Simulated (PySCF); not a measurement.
# ¹⁹F chemical shifts

Method: GFN2-xTB geometry, shielding tensors at PBE0/pcSseg-1 (GIAO), in PySCF 2.14.0 with density-fitted response routines (no relativistic terms, equivalent nuclei averaged, one conformer, no solvent model).

Shieldings were converted by a linear fit to measured shifts: ¹⁹F (scatter 6.0 ppm rms, 7.0 ppm with the 5 outliers that the fit left out vs CFCl3, solution or neat liquid, with a term for F on sp3 carbon). Occasional misses reach two or three times the rms, and more in compound classes unlike the fitted ones.

Q: Give the ¹⁹F shifts of `Cc1ncc(C(F)(F)F)cp1`, `C=C(OC)C(F)(F)C(F)(F)F`.

A: 
```
                                                                compound                             environment  δ (ppm)
                                                     Cc1ncc(C(F)(F)F)cp1            fluorine of a CF3 group (×3)    -64.0
[CH2:1]=[C:2]([O:3][CH3:4])[C:5]([F:6])([F:7])[C:8]([F:9])([F:10])[F:11]  F9/10/11: fluorine of a CF3 group (×3)    -78.2
[CH2:1]=[C:2]([O:3][CH3:4])[C:5]([F:6])([F:7])[C:8]([F:9])([F:10])[F:11]      F6/7: fluorine of a CF2 group (×2)   -116.6
```

Q: Match the shifts -50.2, -65.0, -126.7 ppm to `Cc1cc(C(F)(F)F)ncp1`, `CSc1cc(C)ccc1F`, `C#CCN[SiH2][SiH2]C(F)(F)F`.

A: -50.2: C#CCN[SiH2][SiH2]C(F)(F)F (fluorine of a CF3 group); -65.0: Cc1cc(C(F)(F)F)ncp1 (fluorine of a CF3 group); -126.7: CSc1cc(C)ccc1F (aryl fluorine).

Run times: 5 timed runs behind this (PBE0/pcSseg-1 NMR shielding; inputs of 16 to 19 atoms) took 46 s to 2.3 min of wall time each (median 1.7 min), on one thread of Arm Neoverse N1 or Intel Xeon at 2.5 GHz (where recorded). Some hosts were shared with other jobs.
